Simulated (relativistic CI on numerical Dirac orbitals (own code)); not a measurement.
Calculated levels, Sg⁸⁴⁺

Calculated at this level of theory: Dirac-Coulomb-Breit CI, orbitals from a KLI potential per configuration, QED by a radiative potential, unscaled Slater integrals (own radial code, finite nucleus).

CI space (outside the closed core [Ne]): 3s2 3p6 3d4, 3s2 3p5 3d5, 3s2 3p4 3d6, 3s 3p6 3d5, 3p6 3d6, 3s 3p5 3d6, 3s2 3p6 3d3 4s, 3s2 3p6 3d3 4p, 3s2 3p6 3d3 4d, 3s2 3p5 3d4 4s, 3s2 3p6 3d3 4f, 3s2 3p6 3d2 4s2, 3s2 3p6 3d2 4s 4p, 3s2 3p6 3d2 4s 4d, 3s2 3p6 3d3 5s, 3s2 3p6 3d2 4p2. Levels of other configurations are missing.

The lowest level is 3s2 3p6 3d4 3P_0, with 62 % of that term; Hund's rules for 3s2 3p6 3d4 give 5D with J = 0, of which the calculation keeps J, while another term leads.

| No. | Configuration | Term | J | E (eV) | % | Next component (%) | Lifetime (s) |
| --- | --- | --- | --- | --- | --- | --- | --- |
| 1 | 3s2 3p6 3d4 | 3P | 0 | 0.00 | 62 | 21 5D |  |
| 2 | 3s2 3p6 3d4 | 5D | 1 | 377.23 | 51 | 49 3P | 1.63e-09 |
| 3 | 3s2 3p6 3d4 | 1G | 4 | 392.74 | 28 | 27 3F |  |
| 4 | 3s2 3p6 3d4 | 1D | 2 | 402.55 | 23 | 21 3D | 1.81e-06 |
| 5 | 3s2 3p6 3d4 | 3F | 3 | 407.00 | 33 | 20 3G | 1.05e-04 |
| 6 | 3s2 3p6 3d4 | 5D | 2 | 766.23 | 63 | 15 3P | 1.03e-09 |
| 7 | 3s2 3p6 3d4 | 5D | 0 | 768.39 | 68 | 26 1S | 8.17e-10 |
| 8 | 3s2 3p6 3d4 | 3H | 4 | 770.27 | 41 | 29 5D | 1.63e-09 |
| 9 | 3s2 3p6 3d4 | 5D | 3 | 775.22 | 46 | 23 3G | 1.65e-09 |
| 10 | 3s2 3p6 3d4 | 3H | 5 | 776.72 | 65 | 35 3G | 3.57e-09 |
| 11 | 3s2 3p6 3d4 | 1I | 6 | 779.17 | 58 | 42 3H | 7.73e-06 |
| 12 | 3s2 3p6 3d4 | 3D | 1 | 790.89 | 48 | 36 3P | 1.94e-09 |
| 13 | 3s2 3p6 3d4 | 3F | 3 | 791.28 | 44 | 27 3G | 2.77e-09 |
| 14 | 3s2 3p6 3d4 | 3G | 4 | 792.10 | 48 | 44 1G | 9.92e-09 |
| 15 | 3s2 3p6 3d4 | 3F | 2 | 797.03 | 34 | 29 3P | 5.86e-09 |
| 16 | 3s2 3p6 3d4 | 3F | 2 | 818.25 | 58 | 25 3P | 1.93e-09 |
| 17 | 3s2 3p6 3d4 | 3F | 4 | 826.15 | 64 | 31 1G | 6.86e-09 |
| 18 | 3s2 3p6 3d4 | 1D | 2 | 850.69 | 57 | 21 3P | 5.01e-08 |
| 19 | 3p5 3d5(2D) | 3F° | 4 | 877.27 | 31 | 24 5D° | 1.93e-11 |
| 20 | 3s2 3p6 3d4 | 1S | 0 | 881.69 | 64 | 35 3P | 1.41e-08 |
| 21 | 3p5 3d5(2D) | 3P° | 2 | 886.65 | 24 | 19 3D° | 1.82e-11 |
| 22 | 3p5 3d5(2D) | 3D° | 3 | 902.90 | 30 | 16 3F° | 1.76e-11 |
| 23 | 3p5 3d5(2F) | 3D° | 1 | 950.28 | 32 | 21 3P° | 1.31e-13 |
| 24 | 3s2 3p6 3d4 | 5D | 4 | 1161.28 | 45 | 24 3H | 8.98e-10 |
| 25 | 3s2 3p6 3d4 | 5D | 3 | 1163.87 | 41 | 37 3F | 8.16e-10 |
| 26 | 3s2 3p6 3d4 | 3H | 6 | 1170.49 | 58 | 42 1I | 2.02e-09 |
| 27 | 3s2 3p6 3d4 | 3G | 5 | 1171.76 | 65 | 35 3H | 1.61e-09 |
| 28 | 3s2 3p6 3d4 | 3D | 1 | 1172.92 | 38 | 31 3P | 7.05e-10 |
| 29 | 3s2 3p6 3d4 | 3F | 2 | 1187.00 | 45 | 34 3P | 1.12e-09 |
| 30 | 3s2 3p6 3d4 | 3D | 3 | 1189.12 | 37 | 28 1F | 1.48e-09 |

Energies count from the lowest computed level; ° marks odd parity; lifetimes are radiative, by E1, M1, E2, M2 decay to levels of this space only; some are left blank where a channel outside the calculation adds to the decay or the decay crosses a small, uncertain gap. Percentages are summed over parent terms; the parents shown are those of the largest component, closed shells are left out there.

The mean weight of the leading LS term, summed over parents, in these 30 levels is 47 %, and that of the leading jj configuration (from the same eigenvectors) 100 %, so jj coupling describes them better and the LS labels are nominal.

At this charge energies of transitions that change n are usually good to better than 1 %, and those within a shell (Δn = 0) to a few per cent.

LS names give the leading component of a level, which can be under half, so a name can repeat, a term be missing and a line seem to break the LS rules.

The run behind this took 0.96 s on one thread (processor not recorded).
